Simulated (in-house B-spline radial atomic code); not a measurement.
Ionisation energies along the 39-electron series, configuration [Kr] 4d3, as differences of self-consistent energies. Dirac energy differences include first-order Breit, QED and recoil terms. NIST's values go from ground level to ground level; the uncertainty of those that are theory runs from under 0.1 % in few-electron ions to several per cent in heavy many-electron ones. Computed with a radial B-spline atomic code at the basis-set limit: Dirac-Hartree-Fock, average of the configuration, finite nuclei.

| ion | configuration after | ionisation energy (eV) | IE/(q+1)² (eV) | Breit and QED recoil part (eV) | tabulated value (eV) | tabulated kind | computed minus tabulated (eV) |
| --- | --- | --- | --- | --- | --- | --- | --- |
| Tb26+ | [Kr] 4d2 | 903.4 | 1.2393 | -0.29498 | 909 | tabulated theory | -5.6 |
| Dy27+ | [Kr] 4d2 | 962.4 | 1.2275 | -0.32816 | 969 | tabulated theory | -6.6 |
| Ho28+ | [Kr] 4d2 | 1023.1 | 1.2165 | -0.36348 | 1029 | tabulated theory | -5.9 |
| Er29+ | [Kr] 4d2 | 1085.6 | 1.2062 | -0.40099 | 1092 | tabulated theory | -6.4 |
| Tm30+ | [Kr] 4d2 | 1149.8 | 1.1964 | -0.44074 | 1157 | tabulated theory | -7.2 |
| Yb31+ | [Kr] 4d2 | ? | ? | ? | ? | tabulated theory | ? |
| Lu32+ | [Kr] 4d2 | 1283.5 | 1.1786 | -0.52723 | 1292 | tabulated theory | -8.5 |
| Hf33+ | [Kr] 4d2 | 1352.9 | 1.1704 | -0.57408 | 1362 | tabulated theory | -9.1 |
| Ta34+ | [Kr] 4d2 | 1424.2 | 1.1626 | -0.62344 | 1434 | tabulated theory | -9.8 |
| W35+ | [Kr] 4d2 | 1497.1 | 1.1552 | -0.67535 | 1512.4 | semi-empirical | -15.3 |
| Re36+ | [Kr] 4d2 | 1571.9 | 1.1482 | -0.72988 | 1583 | tabulated theory | -11.1 |
| Os37+ | [Kr] 4d2 | 1648.4 | 1.1415 | -0.78707 | 1660 | tabulated theory | -11.6 |
| Ir38+ | [Kr] 4d2 | 1726.6 | 1.1352 | -0.84703 | 1739 | tabulated theory | -12.4 |
| Pt39+ | [Kr] 4d2 | ? | ? | ? | ? | tabulated theory | ? |
| Au40+ | [Kr] 4d2 | 1888.5 | 1.1234 | -0.97541 | 1904 | tabulated theory | -15.5 |
| Hg41+ | [Kr] 4d2 | 1972.0 | 1.1179 | -1.044 | 1989 | tabulated theory | -17.0 |
| Tl42+ | [Kr] 4d2 | ? | ? | ? | ? | tabulated theory | ? |
| Pb43+ | [Kr] 4d2 | 2144.4 | 1.1077 | -1.1901 | 2163 | tabulated theory | -18.6 |
| Bi44+ | [Kr] 4d2 | 2233.3 | 1.1029 | -1.2678 | 2253 | tabulated theory | -19.7 |
| Po45+ | [Kr] 4d2 | 2323.9 | 1.0983 | -1.3488 | 2345 | tabulated theory | -21.1 |
| At46+ | [Kr] 4d2 | 2416.3 | 1.0939 | -1.433 | 2439 | tabulated theory | -22.7 |
| Rn47+ | [Kr] 4d2 | 2510.5 | 1.0896 | -1.5204 | 2535 | tabulated theory | -24.5 |
| Fr48+ | [Kr] 4d2 | 2606.5 | 1.0856 | -1.6113 | 2631 | tabulated theory | -24.5 |
| Ra49+ | [Kr] 4d2 | 2704.3 | 1.0817 | -1.7056 | 2731 | tabulated theory | -26.7 |

(1) Fill in the row of Yb31+.

(2) Fill in the row of Pt39+.

(3) Fill in the row of Tl42+.

Where a p, d or f electron is removed, the computed value is a mean over both j, so part of the spin-orbit splitting enters the gap to the tabulated one, beside averaging over terms, missing correlation and the tabulated value's own uncertainty.

## Answers

(1) ionisation energy (eV): 1215.7; IE/(q+1)² (eV): 1.1872; Breit and QED recoil part (eV): -0.48279; tabulated value (eV): 1224; computed minus tabulated (eV): -8.3.

(2) ionisation energy (eV): 1806.7; IE/(q+1)² (eV): 1.1292; Breit and QED recoil part (eV): -0.90979; tabulated value (eV): 1821; computed minus tabulated (eV): -14.3.

(3) ionisation energy (eV): 2057.3; IE/(q+1)² (eV): 1.1127; Breit and QED recoil part (eV): -1.1155; tabulated value (eV): 2075; computed minus tabulated (eV): -17.7.

Time and hardware: 48 timed runs behind this took 0.45 to 1.2 s of wall time each (median 0.71 s), on one thread (processor not recorded).
